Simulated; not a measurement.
Reaction (formal exchange of groups at a C–N bond): `C=NC#N` + `c1ccncc1` → `N#Cc1ccccn1` + `C=N`

Gas-phase electronic energies from the program, PBE0-D4/def2-TZVP geometries. CCSD(T)/CBS is the MP2 limit (def2-TZVPP, def2-QZVPP) plus CCSD(T) − MP2 in def2-TZVPP, frozen cores. This one scheme is used for every species. DFT in def2-TZVPP.

`C=NC#N`:

```xyz
6

C    -0.134    0.808   -0.478
N     0.531   -0.270   -0.404
C     0.282   -1.146    0.571
N     0.144   -1.966    1.373
H    -0.923    1.080    0.226
H     0.100    1.495   -1.287
```

`c1ccncc1`:

Cartesian coordinates in Å:
```
C -0.949 0.288 -0.652
C 0.319 0.287 -1.210
C 1.394 -0.058 -0.404
N 1.277 -0.388 0.878
C 0.056 -0.382 1.400
C -1.085 -0.054 0.683
H -1.816 0.551 -1.248
H 0.477 0.547 -2.250
H 2.401 -0.069 -0.811
H -0.017 -0.655 2.449
H -2.056 -0.067 1.165
```

`N#Cc1ccccn1`:

Cartesian coordinates in Å:
```
N 0.460 -2.772 2.348
C 0.243 -1.887 1.646
C 0.020 -0.790 0.744
C 0.993 -0.481 -0.201
C 0.752 0.580 -1.057
C -0.437 1.277 -0.933
C -1.340 0.883 0.047
N -1.129 -0.128 0.875
H 1.905 -1.061 -0.253
H 1.483 0.855 -1.807
H -0.668 2.114 -1.580
H -2.282 1.410 0.170
```

`C=N`:

Cartesian coordinates in Å:
```
C -0.379 -0.048 0.079
N 0.818 -0.442 0.052
H -0.725 0.933 -0.267
H -1.145 -0.719 0.473
H 1.430 0.277 -0.337
```

```json
{"level": "r2SCAN0-D4", "ΔE (kJ/mol)": "-24.0"}
{"level": "BLYP", "ΔE (kJ/mol)": "-18.8"}
{"level": "PBE0", "ΔE (kJ/mol)": "-21.6"}
{"level": "SCS-MP2/def2-TZVPP", "ΔE (kJ/mol)": "-37.7"}
```

Q: What does CCSD(T)/CBS give? (Best estimate.)

A: Computed: -33.6 kJ/mol. The listed levels differ from it by 9.6, 14.8, 12.0, -4.1 kJ/mol.

Largest T1 diagnostic among the species: 0.016.

From PBE to PBE0 (25 % exact exchange), in def2-TZVPP and without D4, ΔE moves by −3.7 kJ/mol. Leaving LDA and LC-ωPBE aside and taking each functional with its dispersion term where it has one, the values, not all of them listed here, spread over 10.5 kJ/mol, from ωB97M-V to PBE-D4. In def2-TZVPP, CCSD(T) changes the Hartree–Fock value by −7.6 kJ/mol (the triples alone add +0.3 kJ/mol) and MP2 changes it by −11.9 kJ/mol.

CCSD(T)/CBS has its own doubt, a few kJ/mol and more with outer-core shells, so smaller differences from it don't rank the levels.

Wall times of runs on species here (5 to 12 atoms): PBE0-D4/def2-TZVPP single point (4 runs), 0.8 to 4.2 s each on 2 to 4 threads, plus one NVIDIA H100 GPU for one of the runs; LC-wPBE/def2-TZVPP single point (3 runs), 1.4 to 4 s each on 2 to 4 threads, plus one NVIDIA H100 GPU for one of the runs; CCSD(T)/def2-TZVPP single point (4 runs), 2.5 s to 4.4 min each on 2 to 4 threads, plus one NVIDIA H100 GPU for one of the runs; PBE0-D4/def2-TZVP vibrational analysis (4 runs), 11 s to 4.3 min each on 2 to 4 threads, plus one NVIDIA H100 GPU for one of the runs. They ran on various AMD EPYC and Arm Neoverse processors (where recorded). Some hosts and some GPUs were shared with other jobs. The program was a development build.
